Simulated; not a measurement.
Stepwise reaction of `CO[SiH2]SC` with hydrogen fluoride, as a gas-phase model of exchange steps in deposition or etching. ΔE in kJ/mol.

Calculated with an electronic-structure code (gas phase, PBE0-D4/def2-TZVP geometries, no zero-point term in ΔE). CBS: MP2 limit from def2 TZ/QZ plus the TZ coupled-cluster correction, frozen cores. This one scheme is used for every species. Functionals use def2-TZVPP. B3LYP here is the variant with VWN-RPA as its local correlation; programs differ in this. One conformer a species, not always the lowest.

```tsv
step	reaction	PBE-D4	B3LYP-D4	ωB97M-V	CCSD(T)/CBS
2	`CO[SiH](F)SC` + H–F → `CO[Si](F)(F)SC` + H₂	-126.2	-135.4	-135.8	-131.7
```

Question: Give the row of step 1, `CO[SiH2]SC` + H–F → `CO[SiH](F)SC` + H₂. (Best estimate.)

Answer: Computed: 
| step | reaction | PBE-D4 | B3LYP-D4 | ωB97M-V | CCSD(T)/CBS |
| --- | --- | --- | --- | --- | --- |
| 1 | `CO[SiH2]SC` + H–F → `CO[SiH](F)SC` + H₂ | -124.1 | -133.6 | -133.9 | -129.8 |

Question: By hand: ΔE of the 2 steps together at CCSD(T)/CBS.

Answer: (-129.8) + (-131.7) = -261.5 kJ/mol, or -130.8 kJ/mol a step.

In ΔE the steps differ by no more than 1.9 kJ/mol. All are downhill at CCSD(T)/CBS. PBE-D4 differs from CCSD(T)/CBS by 5.5 to 5.7 kJ/mol a step. Isolated molecules leave out the surface, adducts and barriers. Largest T1 diagnostic: 0.011.

Wall times of runs on species here (2 to 13 atoms): B97M-V/def2-TZVPP single point (3 runs), 0.15 to 14 s each on 2 threads, plus one NVIDIA H100 GPU for one of the runs; PBE0-D4/def2-TZVP relaxation (5 runs), 0.15 to 62 s each on 2 threads, plus one NVIDIA H100 GPU for 3 of the runs. The processor was AMD EPYC 7R13 (where recorded). Some hosts and some GPUs were shared with other jobs. The program was a development build.
